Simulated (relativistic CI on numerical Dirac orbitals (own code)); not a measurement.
These numbers are calculated, not measured: Dirac-Coulomb-Breit CI, orbitals from a KLI potential per configuration, model QED (radiative potential, 1s self-energy scaled to tabulated hydrogen-like ionisation energies up to Z = 110 and extrapolated), unscaled Slater integrals (own radial code, finite nucleus).

The strongest absorption lines from the ground level of an ion, among the configurations computed and to levels below about 580 eV (vacuum wavelength in nm, gf): 2.1730 (0.018), 2.1826 (0.019), 2.2230 (10), 2.2240 (0.018), 2.3201 (6.5), 2.3505 (0.028), 2.3996 (0.035), 2.4147 (0.92).

**Question.** Which ion is it?
A. Fl⁶⁰⁺
B. Rf⁴⁸⁺
C. Mt⁵³⁺
D. Fl⁵⁸⁺

**Answer.** D. Fl⁵⁸⁺ has 56 electrons and the ground level 4s2 4p6 4d10 4f10 5I_8; the strongest line goes to 4s2 4p6 4d9 4f11 5H°_7. The pattern of lines fixes the number of electrons, and along that sequence the line energies rise steadily with the charge (about as its square where n changes within one kind of shell, about linearly where n is kept but much faster in heavy ions where fine structure, which grows about as Z⁴, sets the gap, and irregularly where shells cross), which fixes Z. Configurations outside the model, such as inner-shell arrays, can give stronger lines. At this charge energies of transitions that change n are usually good to better than 1 %, and those within a shell (Δn = 0) to a few per cent.

LS names give the leading component of a level, which can be under half, so a name can repeat, a term be missing and a line seem to break the LS rules.

The calculation behind this took 1.2 s on one thread (processor not recorded).
